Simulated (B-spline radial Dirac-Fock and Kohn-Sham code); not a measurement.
Form factor and incoherent scattering function of Mt⁹⁰⁺

System: meitnerium as Mt⁹⁰⁺, configuration [Ar] 3d1 (predicted ground configuration).

Level of theory: Dirac-Fock densities; a B-spline atomic structure program. f₀ is the Fourier transform of the spherical electron density, S the Waller-Hartree incoherent function, and s = sin θ/λ. The electron scattering factor follows from the Mott-Bethe formula f_e = 0.023934 Å⁻¹·(Z − f₀)/s².

| s (Å⁻¹) | f₀ | S | f_e (Å) |
| --- | --- | --- | --- |
| 0 | 19.000 | 0.000 | – |
| 0.05 | 18.997 | 0.003 | 861.650 |
| 0.1 | 18.989 | 0.012 | 215.432 |
| 0.15 | 18.976 | 0.027 | 95.762 |
| 0.2 | 18.957 | 0.047 | 53.877 |
| 0.25 | 18.933 | 0.074 | 34.490 |
| 0.3 | 18.904 | 0.106 | 23.959 |
| 0.35 | 18.870 | 0.144 | 17.610 |
| 0.4 | 18.830 | 0.187 | 13.488 |
| 0.45 | 18.785 | 0.237 | 10.663 |
| 0.5 | 18.736 | 0.291 | 8.642 |
| 0.6 | 18.621 | 0.416 | 6.009 |
| 0.7 | 18.488 | 0.560 | 4.421 |
| 0.8 | 18.335 | 0.724 | 3.391 |
| 0.9 | 18.165 | 0.904 | 2.684 |
| 1 | 17.977 | 1.101 | 2.179 |
| 1.1 | 17.774 | 1.313 | 1.804 |
| 1.2 | 17.555 | 1.537 | 1.520 |
| 1.4 | 17.077 | 2.019 | 1.122 |
| 1.6 | 16.552 | 2.534 | 0.864 |
| 1.8 | 15.989 | 3.070 | 0.687 |
| 2 | 15.398 | 3.618 | 0.560 |
| 2.5 | 13.859 | 4.980 | 0.364 |
| 3 | 12.335 | 6.266 | 0.257 |
| 3.5 | 10.929 | 7.433 | 0.192 |
| 4 | 9.701 | 8.472 | 0.149 |
| 5 | 7.848 | 10.184 | 0.097 |
| 6 | 6.671 | 11.477 | 0.068 |

f₀ starts at the number of electrons, 19, and has fallen to half at s ≈ 4.11 Å⁻¹. The sum of ⟨r²⟩ over the electrons is 0.1450 bohr². For an ion f_e diverges as s goes to zero, because of the net charge.

Values without a named source are computed, but for edge energies of neutral atoms, which are taken from tables.
